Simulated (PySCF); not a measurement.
# Mc⁹⁷⁺ (moscovium, charge +97): Hartree-Fock from Schrödinger to Dirac-Coulomb-Breit

Occupied: 1s1/2, 2s1/2, 2p1/2, 2p3/2, 3s1/2, 3p1/2, 3p3/2. Hartree-Fock calculated with PySCF 2.14 in an even-tempered Gaussian basis (18 s from 21 bohr⁻², ratio 2.3; 17 p from 26 bohr⁻², ratio 2.3), Gaussian nucleus throughout. NR is non-relativistic, sf-X2C the spin-free one-electron X2C Hamiltonian, X2C adds the bare one-electron spin-orbit term, X2C-SNSO screens it by Boettger's factors, DC is four-component Dirac-Coulomb, and the Gaunt and Breit terms are added at first order (total energies over the DC spinors, levels after relaxing the spinors in that mean field). QED terms are absent. Levels marked empty are virtual spinors of this ion; the basis has s and p functions only, so 3d, which can lie below the n = 4 levels, is absent.

```json
{"Hamiltonian": "NR", "E (hartree)": "-30311.9170"}
{"Hamiltonian": "sf-X2C", "E (hartree)": "-36775.1820"}
{"Hamiltonian": "X2C", "E (hartree)": "-37227.8626"}
{"Hamiltonian": "X2C-SNSO", "E (hartree)": "-37207.5124"}
{"Hamiltonian": "DC", "E (hartree)": "-37255.6117"}
{"Hamiltonian": "DC+Gaunt", "E (hartree)": "-37175.3623"}
{"Hamiltonian": "DC+Breit", "E (hartree)": "-37182.2911"}
```

```json
{"level (eV)": "1s1/2", "NR": "-170082.8", "sf-X2C": "-217007.2", "X2C": "-216630.3", "X2C-SNSO": "-216647.4", "DC": "-217167.5", "DC+Gaunt": "-215974.1", "DC+Breit": "-216052.0"}
{"level (eV)": "2s1/2", "NR": "-38576.9", "sf-X2C": "-52712.9", "X2C": "-52598.9", "X2C-SNSO": "-52603.8", "DC": "-52711.0", "DC+Gaunt": "-52543.5", "DC+Breit": "-52559.9"}
{"level (eV)": "2p1/2", "NR": "-37901.4", "sf-X2C": "-41606.0", "X2C": "-51900.9", "X2C-SNSO": "-51600.5", "DC": "-51739.0", "DC+Gaunt": "-51471.9", "DC+Breit": "-51489.4"}
{"level (eV)": "2p3/2", "NR": "-37901.4", "sf-X2C": "-41606.0", "X2C": "-38810.1", "X2C-SNSO": "-38853.9", "DC": "-38907.3", "DC+Gaunt": "-38775.6", "DC+Breit": "-38794.6"}
{"level (eV)": "3s1/2", "NR": "-16084.5", "sf-X2C": "-20423.7", "X2C": "-20391.3", "X2C-SNSO": "-20392.7", "DC": "-20419.3", "DC+Gaunt": "-20375.9", "DC+Breit": "-20381.5"}
{"level (eV)": "3p1/2", "NR": "-15787.1", "sf-X2C": "-17290.5", "X2C": "-20043.0", "X2C-SNSO": "-19966.4", "DC": "-20003.6", "DC+Gaunt": "-19937.4", "DC+Breit": "-19943.5"}
{"level (eV)": "3p3/2", "NR": "-15787.1", "sf-X2C": "-17290.5", "X2C": "-16496.2", "X2C-SNSO": "-16508.8", "DC": "-16522.3", "DC+Gaunt": "-16487.5", "DC+Breit": "-16493.9"}
{"level (eV)": "4s1/2 (empty)", "NR": "-8620.1", "sf-X2C": "-10384.7", "X2C": "-10376.0", "X2C-SNSO": "-10376.3", "DC": "-10385.9", "DC+Gaunt": "-10369.0", "DC+Breit": "-10371.5"}
{"level (eV)": "4p1/2 (empty)", "NR": "-8499.8", "sf-X2C": "-9187.2", "X2C": "-10234.6", "X2C-SNSO": "-10206.1", "DC": "-10220.2", "DC+Gaunt": "-10195.2", "DC+Breit": "-10198.0"}
{"level (eV)": "4p3/2 (empty)", "NR": "-8499.8", "sf-X2C": "-9187.2", "X2C": "-8878.0", "X2C-SNSO": "-8882.9", "DC": "-8887.7", "DC+Gaunt": "-8874.3", "DC+Breit": "-8877.1"}
```

Problem. How large are the two-electron picture-change error of X2C and the Breit correction in the total energy?

Solution. X2C-1e lies 27.7490 hartree above Dirac-Coulomb; Gaunt adds 80.2494 and the full Breit term 73.3206 hartree.

| interval (eV) | X2C | X2C-SNSO | DC | DC+Gaunt | DC+Breit |
| --- | --- | --- | --- | --- | --- |
| 2p3/2 − 2p1/2 | 13090 | 12750 | 12830 | 12700 | 12690 |
| 3p3/2 − 3p1/2 | 3547 | 3458 | 3481 | 3450 | 3450 |
| 4p3/2 − 4p1/2 | 1357 | 1323 | 1333 | 1321 | 1321 |

Weight of the small component: 1s1/2 0.221, 2s1/2 0.0554, 2p1/2 0.0562, 2p3/2 0.0418, 3s1/2 0.0211, 3p1/2 0.0212, 3p3/2 0.0173, 4s1/2 0.0106, 4p1/2 0.0106, 4p3/2 0.00898.

The whole ladder took 130 s of wall time on 1 thread of Neoverse-V2 (shared host), launched as `OMP_NUM_THREADS=1 python relrun3.py TASK.json OUT` (a driver that calls PySCF for each Hamiltonian).
